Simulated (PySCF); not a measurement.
BiCl$_{3}$, triplet, at a GFN2-xTB geometry (such geometries of metal compounds can be far from the true shape) (a higher spin typed on purpose: for a closed-shell molecule this is an excited state) (core potentials on Bi); PBE/def2-SVP, COSMO(n-hexane) run with PySCF.

Here is a job for PySCF.
```python
from pyscf import gto, scf, dft, solvent

mol = gto.Mole()
mol.atom = '''
    Bi   -0.28377454    0.26611075    0.37474445
    Cl   -0.33650461   -2.64231593    0.11546801
    Cl    0.67411378    2.37711574   -0.55558996
    Cl    1.04787831   -1.03404643   -1.38951269
'''
mol.basis = 'def2-svp'
mol.ecp = {'Bi': 'def2-svp'}
mol.spin = 2
mol.verbose = 4
mol.build()

mf = dft.UKS(mol)
mf.xc = 'pbe'
mf = mf.PCM()
mf.with_solvent.method = 'COSMO'
mf.with_solvent.eps = 1.8819
mf.kernel()
```

Q: Write the output that PySCF gives for this input, abridged.

A: 
```
PySCF version 2.14.0

[INPUT] verbose = 4
[INPUT] num. atoms = 4
[INPUT] num. electrons = 74
[INPUT] charge = 0
[INPUT] spin (= nelec alpha-beta = 2S) = 2
[INPUT] symmetry False subgroup None
[INPUT] Mole.unit = angstrom
[INPUT] Symbol           X                Y                Z      unit          X                Y                Z       unit  Magmom
[INPUT]  1 Bi    -0.283774540000   0.266110750000   0.374744450000 AA   -0.536256161724   0.502876436303   0.708164377201 Bohr   0.0
[INPUT]  2 Cl    -0.336504610000  -2.642315930000   0.115468010000 AA   -0.635901552554  -4.993253442275   0.218202915049 Bohr   0.0
[INPUT]  3 Cl     0.674113780000   2.377115740000  -0.555589960000 AA    1.273890420995   4.492097714993  -1.049912861958 Bohr   0.0
[INPUT]  4 Cl     1.047878310000  -1.034046430000  -1.389512690000 AA    1.980203017772  -1.954064552784  -2.625798430708 Bohr   0.0

nuclear repulsion = 366.072141405644
number of shells = 34
number of NR pGTOs = 169
number of NR cGTOs = 80
basis = def2-svp
ecp = {'Bi': 'def2-svp'}

******** <class 'pyscf.solvent._attach_solvent.PCMUKS'> ********
method = PCMUKS
initial guess = minao
damping factor = 0
level_shift factor = 0
DIIS = <class 'pyscf.scf.diis.CDIIS'>
diis_start_cycle = 1
diis_space = 8
diis_damp = 0
SCF conv_tol = 1e-09
SCF conv_tol_grad = None
SCF max_cycles = 50
direct_scf = True
direct_scf_tol = 1e-13
number electrons alpha = 38  beta = 36
XC library pyscf.dft.libxc version 7.1.2
    S. Lehtola, C. Steigemann, M. J. T. Oliveira, and M. A. L. Marques,  SoftwareX 7, 1–5 (2018)
XC functionals = pbe
    J. P. Perdew, K. Burke, and M. Ernzerhof,  Phys. Rev. Lett. 77, 3865 (1996)
    J. P. Perdew, K. Burke, and M. Ernzerhof,  Phys. Rev. Lett. 78, 1396 (1997)
    J. P. Perdew, K. Burke, and M. Ernzerhof,  Phys. Rev. Lett. 77, 3865 (1996)
    J. P. Perdew, K. Burke, and M. Ernzerhof,  Phys. Rev. Lett. 78, 1396 (1997)
radial grids:
    Treutler-Ahlrichs [JCP 102, 346 (1995); DOI:10.1063/1.469408] (M4) radial grids

becke partition: Becke, JCP 88, 2547 (1988); DOI:10.1063/1.454033
pruning grids: <function nwchem_prune>
grids dens level: 3
symmetrized grids: False
atomic radii adjust function: <function treutler_atomic_radii_adjust>
small_rho_cutoff = 0
******** <class 'pyscf.solvent.pcm.PCM'> (In testing) ********

WARN: PCM is an experimental feature. It is still in testing.
Features and APIs may be changed in the future.

lebedev_order = 29 (302 grids per sphere)
eps = 1.8819
frozen = False
Set gradient conv threshold to 3.16228e-05
tot grids = 80088
PCM E_diel = -0.0896920746975945
Solvent Energy = -0.0896920746975945
init E= -1568.1258462077

PCM E_diel = -0.16436665019722
Solvent Energy = -0.16436665019722
cycle= 1 E= -1590.95402314507  delta_E= -22.8  |g|= 2.04  |ddm|= 9.65

PCM E_diel = -3.55755881200277
Solvent Energy = -3.55755881200277
cycle= 2 E= -1525.01719505808  delta_E= 65.9  |g|= 8.28  |ddm|=   13

PCM E_diel = -0.0842867799478704
Solvent Energy = -0.0842867799478704
cycle= 3 E= -1592.89501172049  delta_E= -67.9  |g|= 1.31  |ddm|= 11.4

PCM E_diel = -0.0144430974697015
Solvent Energy = -0.0144430974697015
cycle= 4 E= -1594.04028095682  delta_E= -1.15  |g|= 0.568  |ddm|= 2.47

PCM E_diel = -0.0159188847410788
Solvent Energy = -0.0159188847410788
cycle= 5 E= -1594.09942461241  delta_E= -0.0591  |g|= 0.523  |ddm|= 1.43

PCM E_diel = -0.00421277911103443
Solvent Energy = -0.00421277911103443
cycle= 6 E= -1594.28998858907  delta_E= -0.191  |g|= 0.085  |ddm|= 0.754

PCM E_diel = -0.00407178776401773
Solvent Energy = -0.00407178776401773
cycle= 7 E= -1594.29218505745  delta_E= -0.0022  |g|= 0.0675  |ddm|= 0.225

PCM E_diel = -0.00301007919076946
Solvent Energy = -0.00301007919076946
cycle= 8 E= -1594.29526536762  delta_E= -0.00308  |g|= 0.0206  |ddm|= 0.128

PCM E_diel = -0.00321616401839779
Solvent Energy = -0.00321616401839779
cycle= 9 E= -1594.29555442721  delta_E= -0.000289  |g|= 0.00286  |ddm|= 0.0339

PCM E_diel = -0.00319298468404472
Solvent Energy = -0.00319298468404472
cycle= 10 E= -1594.29556040856  delta_E= -5.98e-06  |g|= 0.00092  |ddm|= 0.00541

PCM E_diel = -0.00318776261776844
Solvent Energy = -0.00318776261776844
cycle= 11 E= -1594.29556106869  delta_E= -6.6e-07  |g|= 0.000161  |ddm|= 0.0012

PCM E_diel = -0.00318821757364363
Solvent Energy = -0.00318821757364363
cycle= 12 E= -1594.29556108753  delta_E= -1.88e-08  |g|= 3.06e-05  |ddm|= 0.000237

PCM E_diel = -0.00318786322204594
Solvent Energy = -0.00318786322204594
cycle= 13 E= -1594.29556108817  delta_E= -6.47e-10  |g|= 6.58e-06  |ddm|= 5.14e-05

PCM E_diel = -0.00318786485908886
Solvent Energy = -0.00318786485908886
Extra cycle  E= -1594.29556108811  delta_E= 6.59e-11  |g|= 1.09e-05  |ddm|= 2.64e-05
converged SCF energy = -1594.29556108811  <S^2> = 2.0025128  2S+1 = 3.0016747
```
